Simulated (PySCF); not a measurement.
# Energy profile

The step: CH₅BFN ([CH3][B]([NH2])[F]) → CH₂BF ([CH2][B][F]) + NH₃ (still joined by a long B–N bond); bonds formed: N2–H4; bonds broken: C3–H4; bonds weakened to dative contacts: B1–N2 (atoms numbered as in the saddle structure below).

| atom | x (Å) | y (Å) | z (Å) |
| --- | --- | --- | --- |
| B1 | -0.2199 | 0.3934 | 0.5338 |
| N2 | 1.1935 | 0.0553 | -0.0247 |
| C3 | -1.1939 | -0.1999 | -0.3765 |
| H4 | 0.2548 | -0.7716 | -0.3319 |
| F5 | -0.2939 | 0.7918 | 1.8058 |
| H6 | 1.6267 | 0.6713 | -0.6992 |
| H7 | 1.8683 | -0.2914 | 0.6425 |
| H8 | -1.0165 | -0.2297 | -1.4504 |
| H9 | -2.2192 | -0.4192 | -0.0993 |

Electronic energies by CCSD(T) at an estimated basis limit (MP2 extrapolated from triple and quadruple zeta, plus CCSD(T) − MP2 in triple zeta), on PBE0-D4/def2-TZVP structures; CH5BFN, singlet; no counterpoise correction. PySCF 2.14 with density fitting (its default auxiliary sets; JK sets also for MP2 and CCSD(T)); basis: def2-TZVPP and def2-QZVPP; cores frozen in the correlated methods. Extrapolation: Hartree–Fock as exp(−7.88 √X), correlation as X^−2.97.

Problem. Give the profile in eV, counted from the start structure. (To be estimated.)

Solution. By the calculation:
```tsv
point	eV
start structure	0.000
saddle	3.551
end structure	2.352
separated: CH2BF (linked as [CH2][B][F]; B1, C3, F5, H8, H9; singlet) + NH3 (N2, H4, H6, H7; singlet)	3.761
```

No T1 diagnostic of these runs exceeds 0.014.

For scale, one of the runs: CCSD(T)/def2-TZVPP, 194 basis functions, launched by `OMP_NUM_THREADS=4 python run.py`. The run took 4.1 min on 4 CPU threads of a Oxide Virtual Turin-like (shared host), with 2.5 GiB of host memory at its peak.
